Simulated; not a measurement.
Polarisabilities and homonuclear dispersion coefficients (atomic units). Method: scalar-relativistic Kohn-Sham, LDA (Slater exchange, Perdew-Wang correlation), spin-unpolarised, spherical densities, finite nucleus; Fermi nuclear charge, rms radius of each element as measured or else 0.836 A^(1/3) + 0.57 fm; computed with a radial shooting solver on a logarithmic mesh with Libxc functionals. Response by self-consistent Sternheimer equations with the Hartree and adiabatic LDA kernel, the relativistic mass of each level held fixed and spin-orbit coupling left out. For heavy and open-shell atoms this level of theory can miss by tens of per cent. "Uncoupled" leaves out the induced potential. Quadrupole and octupole values are given only where no p, d or f shell is open.

species      configuration  alpha1 (bohr^3)  alpha1, uncoupled  alpha2 (bohr^5)  alpha3 (bohr^7)     C6     C8  recommended alpha1
Lr+          [Rn] 5f14 7s2            45.87              79.48            640.3             6281  466.9  26790                   -
Hs+      [Rn] 5f14 6d5 7s2            28.16              56.21                -                -  304.1      -                   -
Hg                    [Hg]            33.77              68.38            245.6             3940  328.1  12500      33.91 +/- 0.34
Tb3+              [Xe] 4f8            5.662              10.98                -                -  30.79      -                   -
Tm           [Xe] 4f13 6s2            129.5              244.1                -                -   1778      -          144 +/- 15
Fm+          [Rn] 5f12 7s1            44.98              75.98                -                -  385.2      -                   -

Recommended values: Schwerdtfeger and Nagle, table of static dipole polarisabilities (2023 update), measured or computed.

Beside tabulated values, note that spin-unpolarised runs miss the spin-polarisation part of the exchange energy of open shells.

Run times: 6 timed runs behind this needed 0.57 to 1 s of wall time each (median 0.84 s), on one thread (processor not recorded).
